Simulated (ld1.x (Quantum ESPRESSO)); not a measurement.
**thorium (Th): excitation energies, all-electron against ultrasoft**

* Element: thorium (Th)
* Generator: ld1.x (Quantum ESPRESSO) 7.5
* Type: ultrasoft
* Functional: PBEsol
* Relativity: non-relativistic
* Frozen core: [Xe] 4f14 5d10
* Valence charge: 12
* Reference configuration: 5f0 6s2 6p6 6d2 7s0.5 7p0 (charge +1.5)
* Partial waves: 6s (bound): rcut 2.15, rcutus 2.25 bohr; 7s (bound): rcut 2.15, rcutus 2.25 bohr; 6p (bound): rcut 3.35, rcutus 3.80 bohr; 7p (bound, empty): rcut 3.35, rcutus 3.80 bohr; 6d (bound): rcut 2.90, rcutus 3.90 bohr; 6d channel at 1.25 Ry: rcut 2.90, rcutus 3.90 bohr; 5f (bound, empty): rcut 1.30, rcutus 1.45 bohr; 5f channel at 0.3 Ry: rcut 1.30, rcutus 1.45 bohr
* Local potential: all-electron potential smoothed inside 2.65 bohr (lloc = -1)
* Core correction: a·sin(br)/r model core inside 0.85 bohr
* Augmentation charge: PSQ, inside the norm-conserving radii

Energies are relative to the spin-unpolarised reference configuration 5f0 6s2 6p6 6d2 7s0.5 7p0; without spin polarisation the order of configurations can differ from experiment. Not all tests gave a result: test run stopped at test 6 of 7 (problems with find_qi). The frozen-core shift is the all-electron ΔE with the core orbitals held at their reference shape minus the fully relaxed ΔE.

Problem. Give the all-electron excitation energy and the error of the potential for: 5f0 6s2 6p6 6d2 7s2 7p0; 5f0 6s2 6p6 6d2 7s1 7p0; 5f0 6s2 6p6 6d2 7s0 7p0; 5f0 6s2 6p6 6d2.5 7s1.5 7p0; 5f1 6s2 6p6 6d2 7s0 7p0.

Solution.

```csv
valence configuration,charge,ΔE all-electron (eV),error AE − PS (meV),frozen-core shift (meV)
5f0 6s2 6p6 6d2 7s2 7p0,0,-10.423,+0.7,+0.2
5f0 6s2 6p6 6d2 7s1 7p0,+1,-4.627,+0.2,0.0
5f0 6s2 6p6 6d2 7s0 7p0,+2,5.828,+0.3,0.0
5f0 6s2 6p6 6d2.5 7s1.5 7p0,0,-10.863,+1.2,+0.3
5f1 6s2 6p6 6d2 7s0 7p0,+1,-10.436,+13,+122
```

Levels in the configuration 5f0 6s2 6p6 6d2 7s1 7p0:

```
level  all-electron (eV)  pseudo (eV)
   6s            -41.710      -41.711
   6p            -28.494      -28.494
   6d             -9.924       -9.927
   7s             -8.076       -8.076
```

The run behind this took 2.7 s of wall time on one thread (processor not recorded).
